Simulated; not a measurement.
Values are calculated unless marked as measured or tabulated.
Polarisability of the titanium ion Ti+, [Ar] 3d2 4s1, at imaginary frequency. Level of theory: non-relativistic Kohn-Sham, PBE, spin-polarised, spherical densities, point nucleus; open shells are filled with parallel spins first (a radial shooting solver on a logarithmic mesh with Libxc functionals). Response by self-consistent Sternheimer equations with the Hartree and adiabatic LDA kernel.

w (hartree),alpha1(iw) (bohr^3)
0.00266,45.26
0.0143,44.93
0.0360,43.19
0.0697,38.45
0.118,30.34
0.186,21.17
0.280,13.68
0.413,8.663
0.605,5.541
0.892,3.562
1.35,2.212
2.12,1.237
3.59,0.5695
6.94,0.1951
17.5,0.04137

Static values: alpha1 = 45.27 bohr^3 (6.709 angstrom^3; uncoupled 62.08). C6 = 282.6, triple-dipole C9 = 9010 atomic units. One-pole (London) frequency 4 C6 / (3 alpha1^2) = 0.184 hartree, against 0.399 for minus the highest occupied eigenvalue.

The calculation behind this needed 0.66 s on one thread (processor not recorded).
